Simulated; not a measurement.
Ag(CO)F (AgCOF), 4 atoms. Hardware: 4 threads of Arm Neoverse V1 on a shared host.

In the def2 sets Ag takes a core potential; there is no spin–orbit coupling. Correlated methods freeze 3 core orbitals; core or outer-core shells of Ag are correlated, in sets that lack core-valence functions.

Question: How many basis functions does each of these runs have, and roughly what does it cost? r2SCAN-D4/def2-TZVP, charge 1 doublet at the geometry of the charge 0 singlet, energy, from earlier orbitals; PBE0-D4/def2-TZVP, charge 1 doublet at the geometry of the charge 0 singlet, energy, from earlier orbitals; BHLYP-D4/def2-TZVP, charge 0 singlet, energy, from earlier orbitals; HF/def2-TZVP, charge 0 singlet, energy, from earlier orbitals; PBE-D4/def2-TZVPD, charge 0 singlet, energy, from earlier orbitals; PBE0-D4/def2-TZVP, charge 0 singlet, energy, from earlier orbitals; r2SCAN-D4/def2-TZVPD, charge 0 singlet, energy, from earlier orbitals; PBE0-D4/def2-SVP, charge 0 singlet, energy, from earlier orbitals; B2PLYP/def2-TZVP, charge 0 singlet, energy, from earlier orbitals; RPA@PBE/def2-TZVP, charge 0 singlet, energy, from earlier orbitals; CCSD(T)/def2-TZVPP, charge 1 doublet at the geometry of the charge 0 singlet, energy, from earlier orbitals; PBE0-D4/def2-TZVP, charge 0 triplet at the geometry of the charge 0 singlet, energy.

Answer: Other jobs shared the machine, so times can vary by a factor of up to 3. A dash marks memory too small to be measured apart from the calling script's.

```tsv
run	functions	fitting or Cholesky vectors	wall time	peak host memory (GiB)
HF/def2-TZVP, charge 0 singlet, energy, from earlier orbitals	133	1082	0.5 s	–
PBE0-D4/def2-SVP, charge 0 singlet, energy, from earlier orbitals	73	730	0.75 s	–
PBE0-D4/def2-TZVP, charge 0 singlet, energy, from earlier orbitals	133	873	1.1 s	–
BHLYP-D4/def2-TZVP, charge 0 singlet, energy, from earlier orbitals	133	1012	1.1 s	–
PBE-D4/def2-TZVPD, charge 0 singlet, energy, from earlier orbitals	157	908	1.3 s	–
B2PLYP/def2-TZVP, charge 0 singlet, energy, from earlier orbitals	133	999	1.9 s	–
RPA@PBE/def2-TZVP, charge 0 singlet, energy, from earlier orbitals	133	999	2 s	–
r2SCAN-D4/def2-TZVPD, charge 0 singlet, energy, from earlier orbitals	157	908	2.5 s	–
PBE0-D4/def2-TZVP, charge 1 doublet at the geometry of the charge 0 singlet, energy, from earlier orbitals	133	873	5 s	–
r2SCAN-D4/def2-TZVP, charge 1 doublet at the geometry of the charge 0 singlet, energy, from earlier orbitals	133	840	10 s	–
PBE0-D4/def2-TZVP, charge 0 triplet at the geometry of the charge 0 singlet, energy	133	873	16 s	–
CCSD(T)/def2-TZVPP, charge 1 doublet at the geometry of the charge 0 singlet, energy, from earlier orbitals	149	1016	3.7 min	3.4
```
